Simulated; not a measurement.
System: H₃SiO, charge 0, doublet. H3SiO (SMILES [SiH3][O], doublet).
B3LYP-D3(BJ)/def2-TZVP minimum from the program:
```xyz
5

O      1.1629    -0.2024    -0.0914
Si    -0.4678     0.0693     0.0351
H     -1.0706    -0.6117     1.2040
H     -1.2030    -0.2867    -1.2002
H     -0.4806     1.5469     0.2355
```
Charge 0, spin multiplicity 2.

Atomisation energy term by term, kcal/mol (programs: the program). UHF or UKS for unpaired electrons; spin-orbit terms are left out. Correlated methods leave the cores frozen. Rows without X2C or -DK are non-relativistic. CBS(X,Y): correlation extrapolated as X^-3, Hartree-Fock from the larger set. A bracket is a step between two methods taken in the basis named. 'core' is core correlation in cc-pwCVTZ (1s frozen past Ne), 'X2C' scalar relativity in cc-pVTZ-DK, both at CCSD(T). For partners of very few electrons the exact lower level stands in for a higher one.

```
term                                                basis  kcal/mol
-----------------------  --------------------------------  --------
Hartree-Fock                                  cc-pV(Q+d)Z    252.25
CCSD correlation             CBS(cc-pV(T+d)Z,cc-pV(Q+d)Z)     81.77
(T)                          CBS(cc-pV(T+d)Z,cc-pV(Q+d)Z)      3.43
CCSDT(Q) - CCSD(T)                            cc-pV(T+d)Z      0.25
core correlation                                cc-pwCVTZ     -0.05
scalar relativity                         X2C, cc-pVTZ-DK     -0.83
minus zero-point energy  B3LYP-D3(BJ)/def2-TZVP, harmonic    -16.18
sum: D0                                                       320.6
```

The step beyond CCSD(T) by other levels: CCSDT(Q) in cc-pV(D+d)Z 0.46 kcal/mol.
